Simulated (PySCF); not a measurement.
Question: Write a Z-matrix for InChI=1S/C2H5ClO2Si/c3-2-1-5-6(2)4/h2,4,6H,1H2/t2-,6-/m1/s1 as optimised with PBE0-D3(BJ)/def2-SVP.

Answer: 
Z-matrix in Å and degrees, rows numbered from 1:
```
O 
Si  1  1.6421
O   2  1.6869  1  117.79
C   3  1.4337  2   94.90  1  -116.12
C   4  1.5403  3  101.82  2     3.68
Cl  5  1.7955  2  111.42  1     6.01
H   1  0.9658  2  114.51  3    66.45
H   2  1.4792  1  105.86  3   129.26
H   4  1.1023  3  111.12  2   124.20
H   4  1.1038  3  110.53  2  -115.11
H   5  1.0965  2  123.35  1  -124.53
```

The 4-membered ring Si2–O3–C4–C5 has internal angles of 79.8° to 101.8°; it is almost planar, 0.02 Å rms from its mean plane, widest ring torsion 4°. Of the pairs four or more bonds apart, Cl6···H7 is among the closest relative to their van der Waals radii: 2.76 Å, 94 % of the sum of Bondi's values. Si2 (oxygen-bound silicon) has angles from 79.8° to 122.9°. The O–Si distances run from 1.642 Å (O1–Si2, drawn single) to 1.687 Å (Si2–O3, drawn single), a spread of 0.045 Å.

Theory: PBE0-D3(BJ)/def2-SVP geometry optimisation, gas phase (PySCF).

Point group: C1 (no symmetry element, even within 0.4 Å). Stationary, but not proved a minimum. The numbers are those of one conformer (H–O1–Si2–O3 66°).

Time and hardware: the PBE0-D3(BJ)/def2-SVP geometry optimisation behind this (11 atoms in its input) took 40 s of wall time on one thread of Arm Neoverse V1, with a peak memory of 0.52 GiB. The host was shared, so the time is rough.
